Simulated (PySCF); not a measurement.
Several molecules and their computed UV-vis stick spectra, shuffled. Method: TDDFT PBE0/def2-SVPD, vertical, gas phase, core orbitals frozen in the response (PySCF). Geometries: GFN2-xTB; one conformer of each isolated species. Triplets are in the Tamm–Dancoff approximation.

A. `COCC=O`
B. `CO[C@@H](F)C(N)=O`
C. `C=C(F)NC(=O)CC`
D. `FC1=C(C(F)(F)F)COC1`
E. `CS(=O)(=O)c1ncon1`

Lowest singlet levels (six at most, fewer where fewer were computed) with oscillator strengths:

1. 4.10 eV (f 0.000); 5.94 eV (f 0.001); 7.04 eV (f 0.007); 7.32 eV (f 0.017); 7.51 eV (f 0.035); 7.74 eV (f 0.010); T1 3.48 eV
2. 5.94 eV (f 0.087); 6.84 eV (f 0.000); 6.98 eV (f 0.009); 7.58 eV (f 0.244); 7.76 eV (f 0.001); 7.83 eV (f 0.000); T1 4.27 eV
3. 5.44 eV (f 0.001); 5.79 eV (f 0.232); 6.16 eV (f 0.002); 6.97 eV (f 0.020); 7.15 eV (f 0.016); 7.15 eV (f 0.006); T1 4.10 eV
4. 5.84 eV (f 0.002); 6.14 eV (f 0.003); 6.31 eV (f 0.015); 6.69 eV (f 0.028); 6.92 eV (f 0.002); 7.26 eV (f 0.047); T1 4.48 eV
5. 5.57 eV (f 0.001); 7.21 eV (f 0.023); 7.53 eV (f 0.065); 7.58 eV (f 0.086); 7.70 eV (f 0.039); 8.00 eV (f 0.053); T1 5.02 eV

Question: Which spectrum belongs to which structure?

Answer: 1 = A, 2 = D, 3 = C, 4 = E, 5 = B.
- A: S1 at 4.10 eV, HOMO→LUMO (92%); Löwdin shares by element: HOMO oxygen 60%, carbon 25% or more (atoms not listed hold the other 15%); LUMO carbon 51% or more, oxygen 34% or more, hydrogen 6% or more; HOMO -7.45 and LUMO -1.15 eV.
- B: S1 at 5.57 eV, HOMO→LUMO (97%); S1 has the pattern of n→π* at C=O; HOMO -7.77 and LUMO 0.02 eV.
- C: S1 at 5.44 eV, HOMO-1→LUMO (96%); Löwdin shares by element: HOMO carbon 58% or more, nitrogen 19%, oxygen 6% (atoms not listed hold the other 17%); LUMO carbon 50% or more, oxygen 23% (atoms not listed hold the other 27%); HOMO -6.92 and LUMO -0.36 eV; point group Cs.
- D: S1 at 5.94 eV, HOMO→LUMO (90%), HOMO-1→LUMO (10%); Löwdin shares by element: HOMO carbon 37% or more, oxygen 27% (atoms not listed hold the other 37%); LUMO carbon 66% or more, fluorine 8% or more (atoms not listed hold the other 26%); HOMO -7.69 and LUMO -0.69 eV; point group Cs, 2 of its 6 listed states under f = 0.0005.
- E: S1 at 5.84 eV, HOMO-3→LUMO (60%), HOMO-1→LUMO (34%); Löwdin shares by element: HOMO oxygen 60% or more, nitrogen 15% or more, carbon 8% or more (atoms not listed hold the other 18%); LUMO carbon 37% or more, nitrogen 24% or more, oxygen 19% or more (atoms not listed hold the other 21%); HOMO -9.08 and LUMO -1.86 eV.
B and C have S1 within 0.13 eV of each other; their strongest listed levels stand at 7.58 eV (f 0.086) and 5.79 eV (f 0.232).
D and E have S1 within 0.10 eV of each other; their strongest listed levels stand at 7.58 eV (f 0.244) and 7.26 eV (f 0.047).

Cost: 5 timed runs behind this (TDDFT PBE0/def2-SVPD; inputs of 11 to 16 atoms) took 16 to 90 s of wall time each (median 38 s), on one thread of various AMD EPYC and Arm Neoverse processors (where recorded). Some hosts were shared with other jobs.
